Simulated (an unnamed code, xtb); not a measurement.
One start relaxed at several levels (xtb for GFN2-xTB, else the unnamed code in def2-TZVP; correlated levels with the program's default frozen cores; the unnamed code runs unrestricted): [Na(OH)]+ (intended: bonds Na1–O2, O2–H3), every atom displaced at random, sigma 0.30 A.

```xyz
3

Na     0.4965    -1.7357     0.2000
O      0.1474     0.6956    -0.3073
H     -0.6439     1.0400     0.1073
```
Charge +1, spin multiplicity 2.

Bonds are judged by distance (1.2 times the sum of covalent radii, 1.32 for bridging hydrogen, 1.5 where pieces are held stiffly; atoms across a flat four-ring of two O, N, S or halogen bridges, and doubly bridged s-block atoms, are not joined).

The multiplicity alone is fixed; the levels may sit in different spatial states.

```tsv
level	first stationary point	lowering from it (kcal/mol)	final structure	point group	Na–O bonds (Å)	O–H bonds (Å)	lowest mode (cm⁻¹)	rough cost (core-s, shared machine)
GFN2-xTB	minimum	0.0	same bonds	C∞v	2.070	0.973	221	-
HF	minimum	0.0	same bonds	C∞v	2.278	0.956	145	10
MP2	minimum	0.0	same bonds	C∞v	2.264	0.974	134	20
CCSD(T)	minimum	0.0	same bonds	C∞v	[?]	[?]	[?]	600
```

Question: Estimate the withheld CCSD(T) entries.

Answer: 
- CCSD(T), Na–O bonds (Å): 2.263
- CCSD(T), O–H bonds (Å): 0.976
- CCSD(T), lowest mode (cm⁻¹): 119

GFN2-xTB: This xTB method has no spin polarisation; the multiplicity only sets the occupations.
HF: At the end point <S²> = 0.76.
HF: This linear structure has bending modes that are not degenerate, as happens for one component of a Π or Δ state; one real determinant describes such a state only in part.
HF, MP2: The multiplicity was held at 2; other spin states were not compared, and one may lie lower.
MP2, CCSD(T): At the end point <S²> of the reference = 0.76.
MP2: Another run at this linear structure gives bending modes that are not degenerate, as happens for one component of a Π or Δ state; one real determinant describes such a state only in part.
MP2, CCSD(T): Frozen core orbitals: 2, fewer than the noble-gas cores hold.
